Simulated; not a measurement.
```xyz
11

C    -0.7265    1.6616    0.6940
Al    0.1526    0.0701   -0.0324
N     1.8363    0.2374   -0.5746
Al   -0.8740   -2.3027   -0.3088
H    -1.6393    1.8981    0.1373
H    -0.0821    2.5449    0.6704
H    -1.0330    1.5006    1.7331
H     2.3819    1.0849   -0.5440
H     2.3891   -0.5130   -0.9575
H    -2.4067   -2.6386   -0.0076
H     0.0018   -3.5432   -0.8098
```

Total charge 0; spin multiplicity 1.

Task: List the PBE0/def2-TZVPP orbital energies in eV. (Estimate.)

Result: The calculation gave: Occupied: -1527.57, -1527.01, -390.47, -277.25, -113.44, -112.91, -73.57, -73.34, -73.34, -73.01, -72.85, -72.82, -22.98, -18.83, -13.23, -12.03, -11.10, -10.86, -10.81, -8.69, -8.15, -7.43, -6.61. Lowest empty: -2.23, 0.22, 0.42, 0.49, 1.51, 1.69, 2.38, 2.67.
